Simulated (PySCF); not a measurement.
5-fluorocyclopenta-1,3-diene (C5H5F), SMILES FC1C=CC=C1. Heavy atoms are numbered as in [F:1][CH:2]1[CH:3]=[CH:4][CH:5]=[CH:6]1. Hydrogens are named by the atom that carries them.

Geometry: B3LYP-D3(BJ)/def2-SVP. The values are those of a single conformer.

Calculation: PySCF with PBE/def2-TZVP.

ESP charges are fitted to the potential on shells at 1.4 to 2.0 van der Waals radii. Atomic charges (e), one atom of each kind:

```json
[
 {"atom": "F1", "IAO": "[?]", "Löwdin": "0.13", "meta-Löwdin": "-0.29", "ESP fit": "-0.26", "Mulliken": "-0.20"},
 {"atom": "C2 (CH)", "IAO": "0.16", "Löwdin": "-0.31", "meta-Löwdin": "0.18", "ESP fit": "0.50", "Mulliken": "0.24"},
 {"atom": "C3 (CH)", "IAO": "[?]", "Löwdin": "-0.13", "meta-Löwdin": "-0.15", "ESP fit": "-0.31", "Mulliken": "-0.21"},
 {"atom": "C4 (CH)", "IAO": "-0.15", "Löwdin": "-0.14", "meta-Löwdin": "-0.12", "ESP fit": "-0.10", "Mulliken": "-0.09"},
 {"atom": "H on C2", "IAO": "[?]", "Löwdin": "0.16", "meta-Löwdin": "0.13", "ESP fit": "0.01", "Mulliken": "0.08"},
 {"atom": "H on C3", "IAO": "0.16", "Löwdin": "0.14", "meta-Löwdin": "0.13", "ESP fit": "0.16", "Mulliken": "0.12"},
 {"atom": "H on C4", "IAO": "0.16", "Löwdin": "0.14", "meta-Löwdin": "0.13", "ESP fit": "0.14", "Mulliken": "0.12"}
]
```

### Question
Complete the blanks. (An estimate is asked for; the answer gives what the named calculation found.)

### Answer

- F1, IAO: -0.30
- C3 (CH), IAO: -0.18
- H on C2, IAO: 0.16

Computed Mayer and Wiberg (Löwdin basis) orders of the bonds:
| bond | Mayer | Wiberg |
|---|---|---|
| F1–C2 | 1.07 | 1.66 |
| C2–C3 | 1.01 | 1.15 |
| C3–C4 | 1.80 | 1.93 |
| C4–C5 | 1.05 | 1.24 |
| C2–C6 | 1.01 | 1.15 |
| C5–C6 | 1.80 | 1.93 |
